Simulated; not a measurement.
Mo3+, 39 electrons, occupied as [Kr] 4d3. Method: scalar-relativistic Kohn-Sham, SCAN, spin-polarised, spherical densities, finite nucleus; open shells are filled with parallel spins first (spin-orbit coupling, left out, can overturn this in heavy ions); meta-GGA in the generalised Kohn-Sham scheme; Fermi nuclear charge, rms radius 4.4091 fm; computed with a radial shooting solver on a logarithmic mesh with Libxc functionals.

X-ray form factor f0, the Fourier transform of the density (f0(0) = 39):

| sin(theta)/lambda (1/angstrom) | f0 (electrons) |
|---|---|
| 0.05 | 38.535 |
| 0.1 | 37.229 |
| 0.15 | 35.310 |
| 0.2 | 33.062 |
| 0.25 | 30.736 |
| 0.3 | 28.514 |
| 0.4 | 24.714 |
| 0.5 | 21.820 |
| 0.6 | 19.577 |
| 0.8 | 16.005 |
| 1 | 12.952 |
| 1.25 | 9.891 |
| 1.5 | 7.828 |
| 2 | 5.803 |

Timing: the run behind this took 0.18 s (wall time) on one thread of Arm Neoverse V2. The host was shared with other jobs.
